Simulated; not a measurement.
Results of a calculation; reference values are marked as such.
Pu41+, 53 electrons, occupied as [Kr] 4d10 4f7. Code: a radial shooting solver on a logarithmic mesh with Libxc functionals. Model: non-relativistic Kohn-Sham, exchange-only B88, spin-polarised, spherical densities, point nucleus; open shells are filled with parallel spins first (spin-orbit coupling, left out, can overturn this in heavy ions); relativity is left out, which matters for an element this heavy.

Normalised radial functions P(r) = r R(r), r in bohr:

| r | 4p down | 4d down |
|---|---|---|
| 0.0007654 | 0.0026 | 0.0000 |
| 0.000863 | 0.0032 | 0.0000 |
| 0.000973 | 0.0041 | 0.0000 |
| 0.001097 | 0.0052 | 0.0000 |
| 0.001237 | 0.0065 | 0.0001 |
| 0.001406 | 0.0084 | 0.0001 |
| 0.001585 | 0.0106 | 0.0001 |
| 0.001787 | 0.0133 | 0.0002 |
| 0.002015 | 0.0167 | 0.0002 |
| 0.002272 | 0.0210 | 0.0003 |
| 0.002562 | 0.0264 | 0.0005 |
| 0.002888 | 0.0330 | 0.0006 |
| 0.003256 | 0.0412 | 0.0009 |
| 0.003672 | 0.0514 | 0.0013 |
| 0.00414 | 0.0639 | 0.0018 |
| 0.004668 | 0.0792 | 0.0026 |
| 0.005263 | 0.0978 | 0.0036 |
| 0.005934 | 0.1204 | 0.0051 |
| 0.00669 | 0.1475 | 0.0071 |
| 0.007543 | 0.1800 | 0.0099 |
| 0.008505 | 0.2183 | 0.0137 |
| 0.009666 | 0.2664 | 0.0195 |
| 0.0109 | 0.3186 | 0.0268 |
| 0.01229 | 0.3780 | 0.0369 |
| 0.01385 | 0.4441 | 0.0503 |
| 0.01562 | 0.5161 | 0.0683 |
| 0.01761 | 0.5921 | 0.0921 |
| 0.01986 | 0.6691 | 0.1232 |
| 0.02239 | 0.7429 | 0.1634 |
| 0.02525 | 0.8073 | 0.2145 |
| 0.02846 | 0.8548 | 0.2785 |
| 0.03209 | 0.8762 | 0.3571 |
| 0.03618 | 0.8612 | 0.4514 |
| 0.0408 | 0.7993 | 0.5613 |
| 0.046 | 0.6813 | 0.6850 |
| 0.05186 | 0.5014 | 0.8183 |
| 0.05848 | 0.2597 | 0.9534 |
| 0.06646 | -0.0563 | 1.0865 |
| 0.07494 | -0.3861 | 1.1842 |
| 0.08449 | -0.7154 | 1.2356 |
| 0.09526 | -1.0015 | 1.2192 |
| 0.1074 | -1.1946 | 1.1144 |
| 0.1211 | -1.2468 | 0.9057 |
| 0.1365 | -1.1215 | 0.5879 |
| 0.154 | -0.8058 | 0.1709 |
| 0.1736 | -0.3195 | -0.3173 |
| 0.1957 | 0.2818 | -0.8309 |
| 0.2207 | 0.9125 | -1.3114 |
| 0.2488 | 1.4729 | -1.6976 |
| 0.2805 | 1.8719 | -1.9374 |
| 0.3163 | 2.0494 | -2.0009 |
| 0.3566 | 1.9939 | -1.8891 |
| 0.4021 | 1.7442 | -1.6353 |
| 0.457 | 1.3490 | -1.2716 |
| 0.5152 | 0.9498 | -0.9117 |
| 0.5809 | 0.5971 | -0.5904 |
| 0.655 | 0.3321 | -0.3418 |
| 0.7385 | 0.1614 | -0.1748 |
| 0.8327 | 0.0675 | -0.0778 |
| 0.9388 | 0.0239 | -0.0296 |
| 1.059 | 0.0070 | -0.0095 |

4p down: eigenvalue -2472.5 eV, 2 radial nodes at r = 0.0651, 0.185 bohr, <r> = 0.337 bohr, 90 % of the charge inside 0.481 bohr. 4d down: eigenvalue -2230.3 eV, 1 radial node at r = 0.161 bohr, <r> = 0.327 bohr, 90 % of the charge inside 0.477 bohr.

The run behind this took 0.29 s (wall time) on one thread (processor not recorded).
